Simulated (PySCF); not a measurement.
Vertical ionisation energy: calculation against experiment

Level of theory: ωB97X-D3(BJ)/ma-def2-TZVP single points in PySCF, grid level 2; every species was optimised with PBE0-D3(BJ)/ma-def2-SVP. The prefix ma- adds one diffuse s and one diffuse p function on all atoms but H.

```tsv
molecule	computed / eV	measured / eV	difference
methylethyl, C[CH]C (C3H7•, doublet)	7.70	7.67	0.03
buta-1,3-dien-1-one, C=CC=C=O (C4H4O)	8.51	8.40	0.11
N,N-dimethylformamide, CN(C)C=O (C3H7NO)	9.39	9.20	0.20
c1cscn1 (C3H3NS)	9.52	9.50	0.02
bromotrimethylsilane, C[Si](C)(C)Br (C3H9BrSi)	10.30	10.23	0.07
ethylgermane, C[CH2][GeH3] (C2H8Ge)	10.58	10.40	0.18
1,3,5-triazine, c1ncncn1 (C3H3N3)	10.63	10.51	0.12
vinyl fluoride, C=CF (C2H3F)	10.44	10.60	-0.16
dibromodifluoromethane, FC(F)(Br)Br (CBr2F2)	11.22	11.18	0.04
CC(F)(F)Cl (C2H3ClF2)	12.13	12.50	-0.37
```

Measured values: NIST Chemistry WebBook, evaluated or the median of agreeing entries (photoelectron band maxima). Mean signed difference 0.02 eV, mean absolute 0.13 eV, over these rows.

Problem. What do calculation and experiment give for 3-pyrroline, `C1=CCNC1` (C4H7N)?

Solution. Computed 8.40 eV, measured 8.61 eV.

Differences come from unrounded values, so a last digit can differ from that of the printed terms.

Cost: 11 timed runs behind this (inputs of 5 to 14 atoms) took 3.2 to 57 min of wall time each (median 15 min), on one thread of various AMD EPYC, Arm Neoverse and Intel Xeon processors. The hosts were shared with other jobs, which can slow a run.
